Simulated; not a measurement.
A set of 12 reactions (atomization), with CCSD(T)/CBS values in kJ/mol:

| reaction | ΔE |
| --- | --- |
| `OC(F)[SeH]` → C• + F• + 3 H• + O• + Se• | 2391.2 |
| `[NH2][GeH]([F])[Cl]` → Cl• + F• + Ge• + 3 H• + N• | 2258.9 |
| `SC[B]1[NH][AlH]1` → Al• + B• + C• + 5 H• + N• + S• | 3431.6 |
| `FC1(F)CCC1` → 4 C• + 2 F• + 6 H• | 4935.1 |
| `O/C=C(/O)[CH2][AlH2]` → Al• + 3 C• + 7 H• + 2 O• | 4880.1 |
| `N[SiH](F)[SiH2]F` → 2 F• + 5 H• + N• + 2 Si• | 3550.3 |
| `CCCCC` → 5 C• + 12 H• | 6674.0 |
| `[BH3-][OH2+]` → B• + 5 H• + O• | 2210.1 |
| `[NH2][AlH][BH]F` → Al• + B• + F• + 4 H• + N• | 2688.5 |
| `[SiH3]C[SiH]1[AlH][SiH2]1` → Al• + C• + 9 H• + 3 Si• | 4212.9 |
| `BB(C)BCl` → 3 B• + C• + Cl• + 6 H• | 3920.9 |
| `C=C[Se]CO` → 3 C• + 6 H• + O• + Se• | 4176.3 |

Calculated with an electronic-structure code (gas phase, PBE0-D4/def2-TZVP geometries, no zero-point term in ΔE). CBS: MP2 limit from def2 TZ/QZ plus the TZ coupled-cluster correction, frozen cores. Small cases extrapolate CCSD(T) itself. Functionals use def2-TZVPP. B3LYP here is the variant with VWN-RPA as its local correlation; programs differ in this. No spin–orbit coupling; open shells (•) take unrestricted orbitals. Spin–orbit coupling would lower the free atoms: a little for Al, B, C, Cl, F, O, S, Si; clearly for Ge, Se. Bonds to Ge, Se are less sure, by a few kJ/mol each and by 10 to 20 or more in all where they break to atoms, as the def2 sets lack core-valence functions. Scalar relativity is left out up to krypton. One conformer a species, not always the lowest.

Task: Give the mean, mean absolute and largest difference (level minus CCSD(T)/CBS, kJ/mol) for: PBE-D4, r2SCAN-D4, PBE0-D4, B3LYP-D4, ωB97M-V, PBE, r2SCAN, PBE0, B3LYP, MP2/def2-TZVPP, SCS-MP2/def2-TZVPP, CCSD(T)/def2-TZVPP, MP2/CBS(def2), CCSD/CBS(def2). (Estimate.)

Result: the program gave:
```json
{"level": "PBE-D4", "mean": "73.1", "mean absolute": "75.2", "largest": "160.4"}
{"level": "r2SCAN-D4", "mean": "16.4", "mean absolute": "23.4", "largest": "88.0"}
{"level": "PBE0-D4", "mean": "7.5", "mean absolute": "34.4", "largest": "80.4"}
{"level": "B3LYP-D4", "mean": "-2.2", "mean absolute": "18.4", "largest": "56.6"}
{"level": "ωB97M-V", "mean": "11.8", "mean absolute": "18.8", "largest": "56.5"}
{"level": "PBE", "mean": "52.8", "mean absolute": "64.5", "largest": "139.2"}
{"level": "r2SCAN", "mean": "11.4", "mean absolute": "19.7", "largest": "82.6"}
{"level": "PBE0", "mean": "-9.7", "mean absolute": "31.9", "largest": "-81.6"}
{"level": "B3LYP", "mean": "-34.8", "mean absolute": "38.9", "largest": "-82.0"}
{"level": "MP2/def2-TZVPP", "mean": "-38.6", "mean absolute": "38.6", "largest": "-127.5"}
{"level": "SCS-MP2/def2-TZVPP", "mean": "-56.5", "mean absolute": "56.5", "largest": "-101.7"}
{"level": "CCSD(T)/def2-TZVPP", "mean": "-96.1", "mean absolute": "96.1", "largest": "-131.2"}
{"level": "MP2/CBS(def2)", "mean": "58.0", "mean absolute": "61.1", "largest": "112.6"}
{"level": "CCSD/CBS(def2)", "mean": "-55.7", "mean absolute": "55.7", "largest": "-88.6"}
```

The largest T1 diagnostic in the set is 0.018, for Al• (customary mark 0.045).

CCSD(T)/CBS is a level of theory with its own doubt, and the functionals carry their triple-zeta basis error, so these figures describe this set and don't rank the functionals.

Wall times of runs on species here (7 to 17 atoms): PBE-D4/def2-TZVPP single point (12 runs), 0.6 to 9 s each on 2 to 4 threads, plus one NVIDIA H100 GPU for one of the runs; r2SCAN-D4/def2-TZVPP single point (12 runs), 1.1 to 15 s each on 2 to 4 threads, plus one NVIDIA H100 GPU for one of the runs; B3LYP-D4/def2-TZVPP single point (12 runs), 0.75 to 15 s each on 2 to 4 threads, plus one NVIDIA H100 GPU for one of the runs; wB97M-V/def2-TZVPP single point (12 runs), 2.2 to 36 s each on 2 to 4 threads, plus one NVIDIA H100 GPU for one of the runs; PBE0-D4/def2-TZVP relaxation (12 runs), 3.4 s to 2.5 min each on 2 to 4 threads, plus one NVIDIA H100 GPU for one of the runs; CCSD(T)/def2-TZVPP single point (12 runs), 3.4 s to 12 min each on 2 to 4 threads, plus one NVIDIA H100 GPU for one of the runs. They ran on various AMD EPYC, Arm Neoverse and Intel Xeon processors (where recorded). Some hosts and some GPUs were shared with other jobs. The program was a development build.
